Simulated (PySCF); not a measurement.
**Simulated absorption spectrum**

Species: C9H10O2.
SMILES with atom numbers: `[CH3:1][CH2:2][O:3][C:4](=[O:5])[c:6]1[cH:7][cH:8][cH:9][cH:10][cH:11]1` (hydrogens: H12, H13, H14 on C1; H15, H16 on C2; H17 on C7; H18 on C8; H19 on C9; H20 on C10; H21 on C11)

Theory: TDDFT CAM-B3LYP/def2-SVPD, vertical, gas phase, core orbitals frozen in the response (PySCF 2.14.0, density-fitted response routines). The structure is a single PBE0-D3(BJ)/def2-SVP conformer in the gas phase; no vibrational or solvent corrections. Torsions of this conformer, `[CH3:1][CH2:2][O:3][C:4](=[O:5])[c:6]1[cH:7][cH:8][cH:9][cH:10][cH:11]1`: C1–C2–O3–C4 83°, C2–O3–C4–O5 1°, O3–C4–C6–C7 -179°.

Each state is given a Gaussian of 0.3 eV full width at half maximum, with ε(max) = 2.175×10⁸ f / Δν̃ (Δν̃ the width in cm⁻¹). The width is an assumption, not a result. The curve ends short of the highest state used, and states not computed would add to its high-energy end.

```tsv
E (eV)	ε (L mol⁻¹ cm⁻¹)
4.71	3
4.74	7
4.78	17
4.82	42
4.86	91
4.90	179
4.94	320
4.98	520
5.02	765
5.05	958
5.09	1188
5.13	1339
5.17	1378
5.21	1316
5.25	1218
5.29	1215
5.33	1497
5.36	2041
5.40	3415
5.44	5709
5.48	8945
5.52	12839
5.56	16753
5.60	19829
5.64	21274
5.67	21023
5.71	18983
5.75	15532
5.79	11516
5.83	7737
5.87	4710
5.91	2598
5.95	1298
5.98	723
6.02	304
6.06	116
6.10	40
6.14	13
6.18	7
6.22	13
6.26	39
6.29	87
6.33	241
6.37	610
6.41	1415
6.45	3012
6.49	5904
6.53	10678
6.57	17849
6.60	24936
6.64	36393
6.68	49140
6.72	61325
6.76	70637
6.80	75009
6.84	73433
```

**Question.** Locate the maxima and give the states behind the curve.

**Answer.** 240 nm (5.16 eV), ε about 1400, made up of S1 (97%); 220 nm (5.65 eV), ε about 21000, made up of S3 (100%); 182 nm (6.81 eV), ε about 75000, made up of S4 (18%) and S5 (82%) (ε in L mol⁻¹ cm⁻¹; maxima over ε = 5, shares over 10%). The states used: S1 5.16 eV (f 0.015); S2 5.28 eV (f 0.0004); S3 5.65 eV (f 0.237); S4 6.71 eV (f 0.201); S5 6.83 eV (f 0.689); S6 7.14 eV (f 0.183); S7 7.23 eV (f 0.0002); S8 7.34 eV (f 0.0008); S9 7.41 eV (f 0.0040); S10 7.44 eV (f 0.0001).

**Question.** What would ε be at 6.81 eV, the highest of these maxima, with half the width (0.15 eV)?

**Answer.** About 130000 L mol⁻¹ cm⁻¹ against 75200, a factor of about 1.7; a lone state at its own centre would give exactly 2.

**Question.** On this curve, what absorbance would a 10⁻³ mol/L sample give at 193 nm over a 1 cm path?

**Answer.** 193 nm is 6.424 eV, where ε is about 1900 L mol⁻¹ cm⁻¹, so A = ε c l ≈ 1.9 (Beer–Lambert, with the gas-phase spectrum and the assumed width).

**Question.** Coming from long wavelengths, where does ε first pass 100 L mol⁻¹ cm⁻¹?

**Answer.** At about 255 nm (4.87 eV), 0.29 eV below S1.

On 2 threads, Intel Xeon 6975P-C (x86_64), shared host with 192 logical CPUs at a one-minute load of 36, this took 58 s wall, 2.2 min CPU (with the writing of density and orbital grids) and 2.0 GiB of memory at its peak.
